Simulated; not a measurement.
Reactions of `CNC[SeH]`.

Isolated molecules relaxed with PBE0-D4/def2-TZVP; ΔE leaves out vibrations. CBS: MP2 limit from def2 TZ/QZ plus the TZ coupled-cluster correction, frozen cores. This one scheme is used for every species. Double bonds are as drawn, so ΔE can hold a change between cis and trans. DFT in def2-TZVPP. B3LYP here is the variant with VWN-RPA as its local correlation; programs differ in this. For Ga, Se outer-core shells are correlated without core-valence functions, which leaves a few kJ/mol of doubt a bond. Scalar relativity is left out up to krypton. One conformer a species, not always the lowest. Close contacts that the SMILES don't draw, and that count in the energies: Se···Al 2.75 Å in `[AlH2][BH]C[SeH]`.

| reaction | B3LYP-D4 (eV) |
| --- | --- |
| `CNC[SeH]` + `OB([SiH3])Cl` → `COB([SiH3])Cl` + `NC[SeH]` | 0.22 |
| `CNC[SeH]` + `C[BH][AlH2]` → `[AlH2][BH]C[SeH]` + `CNC` | -0.17 |
| `CNC[SeH]` + `BCl` → `ClB[SeH]` + `CNC` | -1.25 |
| `CNC[SeH]` + `C#CO` → `OC#C[SeH]` + `CNC` | -0.06 |
| `CNC[SeH]` + `[NH2][GaH][OH]` → `[CH3][Ga]([NH2])[OH]` + `NC[SeH]` | -0.61 |
| `CNC[SeH]` + `O=C(O)O[SiH3]` → `O=C([SeH])O[SiH3]` + `CNCO` | 0.41 |
| `CNC[SeH]` + `O/C=C\Cl` → `O/C=C(/Cl)[SeH]` + `CNC` | 0.22 |
| `CNC[SeH]` + H₂O → `OC[SeH]` + CH₃NH₂ | 0.19 |
| `CNC[SeH]` + `[AlH2][NH][SiH3]` → `[SiH3][NH][AlH][SeH]` + `CNC` | -1.72 |
| `CNC[SeH]` + CH₃NH₂ → `CNCNC` + H₂Se | 0.03 |

Task: Give the CCSD(T)/CBS values in the same order. (Estimate.)

Result: Computed: 0.26, -0.24, -1.27, 0.00, -0.69, 0.46, 0.23, 0.28, -1.77, 0.04 eV.

Largest T1 diagnostic: 0.014, for `O=C(O)O[SiH3]`.

Wall times of runs on species here (3 to 15 atoms): PBE0-D4/def2-TZVPP single point (25 runs), 0.2 to 6 s each; B3LYP-D4/def2-TZVPP single point (25 runs), 0.25 to 9 s each; PBE0-D4/def2-TZVP relaxation (25 runs), 0.8 to 65 s each; CCSD(T)/def2-TZVPP single point (25 runs), 0.3 s to 6.6 min each; PBE0-D4/def2-TZVP vibrational analysis (19 runs), 0.8 s to 2.8 min each. They ran on 2 to 4 threads of various AMD EPYC, Arm Neoverse and Intel Xeon processors (where recorded). Some hosts were shared, and the program was a development build.
